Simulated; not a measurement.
Intended: BeF₂, triplet, geometry from GFN2-xTB (such geometries of metal compounds can be far from the true shape) (a higher spin typed on purpose: for a closed-shell molecule this is an excited state), WB97X/cc-pVTZ run with an electronic-structure code.

Here is a job for the program.
Input:
```yaml
crystal:
  periodic: [false, false, false]
  atoms:
    - {symbol: Be, position_ang: [-0.33931682, 0.41164761, -0.78551009]}
    - {symbol: F, position_ang: [1.03583286, -0.10883487, -0.24941508]}
    - {symbol: F, position_ang: [-0.88502539, -0.07411962, 0.59853068]}
basis:
  gaussian:
    orbitals: cc-pVTZ
hamiltonian:
  xc: {name: wB97X}
magnetization: {spin_polarized: true, initial_magnetization: 2}
total_charge: 0.5
```

Output, abridged:

```
Error: invalid value for `total_charge`: a molecule in open space takes a whole number
```

Q: Why isn't this the intended calculation, and what should change?

A: The charge isn't a whole number. The program stops before any SCF cycle: `Error: invalid value for 'total_charge': a molecule in open space takes a whole number`. Mend: a whole number.
```diff
 magnetization: {spin_polarized: true, initial_magnetization: 2}
-total_charge: 0.5
```
The mended run converges to -214.37686 Eh.
